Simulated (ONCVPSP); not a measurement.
**Building the ONCV potential for boron (B) (PBE, scalar-relativistic).**

Input for ONCVPSP 4.0.1:

```
# ATOM AND REFERENCE CONFIGURATION
# atsym  z   nc   nv     iexc    psfile
  B 5.00    1    2        4      upf
#
#   n    l    f
    1    0    2.00
    2    0    2.00
    2    1    1.00
#
# PSEUDOPOTENTIAL AND OPTIMIZATION
# lmax
    1
#
#   l,   rc,      ep,       ncon, nbas, qcut
    0    1.20    0.00    5    9    5.80
    1    3.45    0.00    4    7    3.60
#
# LOCAL POTENTIAL
# lloc, lpopt,  rc(5),   dvloc0
    4    4    0.80    2.00
#
# VANDERBILT-KLEINMAN-BYLANDER PROJECTORs
# l, nproj, debl
    0    2    1.20
    1    2    2.10
#
# MODEL CORE CHARGE
# icmod, fcfact, rcfact
    1    0.70    0.00
#
# LOG DERIVATIVE ANALYSIS
# epsh1, epsh2, depsh
   -2.00    5.00    0.02
#
# OUTPUT GRID
# rlmax, drl
    6.00    0.01
#
# TEST CONFIGURATIONS
# ncnf
    4
# nvcnf
#   n    l    f
    2
    2    0    2.00
    2    1    0.00
#
    2
    2    0    1.00
    2    1    0.00
#
    2
    2    0    2.00
    2    1    0.50
#
    2
    2    0    1.00
    2    1    1.00
#
```

Command:

```bash
oncvpsp.x < B.dat > B.out
```

Output (shortened: citation, most of the input echo, consistency checks and plot data are left out):

```
ONCVPSP  (Optimized Norm-Conservinng Vanderbilt PSeudopotential)
scalar-relativistic version 4.0.1

#   n    l    f        energy (Ha)
    1    0    2.00    -6.6365639E+00
    2    0    2.00    -3.4702672E-01
    2    1    1.00    -1.3254806E-01

Reference configufation results
  iterations    23
  all-electron total energy (Ha)   -2.46031956D+01

Begin loop to  construct optimized pseudo wave functions
and semi-local pseudopoentials for all angular momenta

   Wellstate for l =  0  n =  3
     eigenvalue =   0.8530
     asymptotic potential =   1.3530
     half-point radius =  3.2902

Calculating optimized projector #   1

 for l=   0

    Fraction of norm inside rc  0.184848
    Optimizing pswf for qcut=   5.79 a_B^-1,  ecut=  16.79 Ha
    Residual kinetic energy error=  1.16D-04 Ha

    Energy error per electron        Cutoff
         Ha          eV             Ha
         0.01000     0.27211        7.09
         0.00100     0.02721       11.94
         0.00010     0.00272       18.77
         0.00001     0.00027      139.13

Calculating optimized projector #   2

 for l=   0

    Fraction of norm inside rc  0.127753
    Optimizing pswf for qcut=   5.79 a_B^-1,  ecut=  16.79 Ha
    Residual kinetic energy error=  2.24D-03 Ha

    Energy error per electron        Cutoff
         Ha          eV             Ha
         0.01000     0.27211        8.24
         0.00100     0.02721       34.28
         0.00010     0.00272      175.91
         0.00001     0.00027      206.22

   Wellstate for l =  1  n =  6
     eigenvalue =   1.9675
     asymptotic potential =   2.4675
     half-point radius =  6.7423

Calculating optimized projector #   1

 for l=   1

    Fraction of norm inside rc  0.841348
    Optimizing pswf for qcut=   3.60 a_B^-1,  ecut=   6.47 Ha
    Residual kinetic energy error=  9.54D-06 Ha

    Energy error per electron        Cutoff
         Ha          eV             Ha
         0.01000     0.27211        3.42
         0.00100     0.02721        4.64
         0.00010     0.00272        5.51
         0.00001     0.00027        7.15

Calculating optimized projector #   2

 for l=   1

    Fraction of norm inside rc  0.200940
    Optimizing pswf for qcut=   3.60 a_B^-1,  ecut=   6.47 Ha
    Residual kinetic energy error=  3.39D-03 Ha

    Energy error per electron        Cutoff
         Ha          eV             Ha
         0.01000     0.27211        5.69
         0.00100     0.02721        9.67
         0.00010     0.00272       16.62
         0.00001     0.00027       21.50

Construct Vanderbilt / Kleinmman-Bylander projectors

B matrix Hermiticity error, ll=   0
   1   2    3.3628E-05

  Orthonormal projector coefficients  3.7319E+01  3.3570E+00

B matrix Hermiticity error, ll=   1
   1   2   -8.9207E-06

  Orthonormal projector coefficients -8.6901E+00 -4.8018E-01

Model core correction analysis
  based on d2Exc/dn_idn_j

d2excae - all-electron derivatives

   -4.795054D-02   -3.918656D-02
   -3.902278D-02   -3.427213D-02

d2excps - pseudofunction derivatives with no core correction

   -4.868875D-02   -4.054770D-02
   -4.038182D-02   -3.616060D-02

rms 2nd derivative error    1.397406E-03

Polynomial model core charge

d2excps - pseudofunction derivatives with core correction

   -4.725000D-02   -4.009589D-02
   -3.992778D-02   -3.605008D-02

rms 2nd derivative error    1.150843E-03

Pseudoatom total energy   -2.578438

Diagnostic tests using Vanderbilt-Kleinman-Bylander pseudopotentials
  1 or more projectors used as specified by nproj input data

   l    rcore       rmatch      e in        delta e   norm test  slope test

   0   1.2071562   1.2438081  -0.3470267  -0.0000010   1.0000172   1.0000091
   0   1.2071562   1.2438081   0.8529733   0.0000103   1.0000987   1.0000987

   1   3.4594582   3.5644948  -0.1325481  -0.0000001   0.9999939   0.9999951
   1   3.4594582   3.5644948   1.9674519   0.0000131   0.9999796   0.9999796

 Testing for bound ghosts
   n   l    E NL Schr. Eq   E Basis Diag.   E Cutoff

   1   0       -0.347028       -0.286645    237.62

       1                       -2.536118     18.60  WARNING - GHOST(-)
   2   1       -0.132548       -0.132430     18.60

 Testing for highly-localized positive-energy ghosts
       l    <radius>/rc     E Basis Diag.   E Cutoff

Test configuration 0

   n   l     f        eae           eps        diff
   1   0  2.0000   -6.63656389
   2   0  2.0000   -0.34702672   -0.34702769   -9.69D-07
   2   1  1.0000   -0.13254806   -0.13254821   -1.43D-07

    Total energies and differences
      AE_ref= -2.46031956D+01  AE_tst= -2.46031956D+01  dif=  0.00D+00
      PS_ref= -2.57843813D+00  PS_tst= -2.57843813D+00  dif= -2.22D-15
      PSP excitation error=  2.22D-15

Test configuration 1

   n   l     f        eae           eps        diff
   1   0  2.0000   -7.11562878
   2   0  2.0000   -0.71701471   -0.70710927    9.91D-03

    Total energies and differences
      AE_ref= -2.46031956D+01  AE_tst= -2.43011379D+01  dif=  3.02D-01
      PS_ref= -2.57843813D+00  PS_tst= -2.28281584D+00  dif=  2.96D-01
      PSP excitation error=  6.44D-03

Test configuration 2

   n   l     f        eae           eps        diff
   1   0  2.0000   -7.76055369
   2   0  1.0000   -1.15669543   -1.14237542    1.43D-02

    Total energies and differences
      AE_ref= -2.46031956D+01  AE_tst= -2.33668887D+01  dif=  1.24D+00
      PS_ref= -2.57843813D+00  PS_tst= -1.36062156D+00  dif=  1.22D+00
      PSP excitation error=  1.85D-02

Test configuration 3

   n   l     f        eae           eps        diff
   1   0  2.0000   -6.85128711
   2   0  2.0000   -0.51925661   -0.51703666    2.22D-03
   2   1  0.5000   -0.29720320   -0.29222021    4.98D-03

    Total energies and differences
      AE_ref= -2.46031956D+01  AE_tst= -2.44970902D+01  dif=  1.06D-01
      PS_ref= -2.57843813D+00  PS_tst= -2.47328218D+00  dif=  1.05D-01
      PSP excitation error=  9.49D-04

Test configuration 4

   n   l     f        eae           eps        diff
   1   0  2.0000   -7.13019314
   2   0  1.0000   -0.71999741   -0.72714758   -7.15D-03
   2   1  1.0000   -0.49454516   -0.49097549    3.57D-03

    Total energies and differences
      AE_ref= -2.46031956D+01  AE_tst= -2.40754543D+01  dif=  5.28D-01
      PS_ref= -2.57843813D+00  PS_tst= -2.04739226D+00  dif=  5.31D-01
      PSP excitation error= -3.30D-03
```

Note: ghosts flagged at negative energy: p at -69.0 eV; no localised positive-energy state flagged. A true bound ghost makes a file unfit for plane-wave use.

The run took about 3.1 s on one core of a shared server CPU.
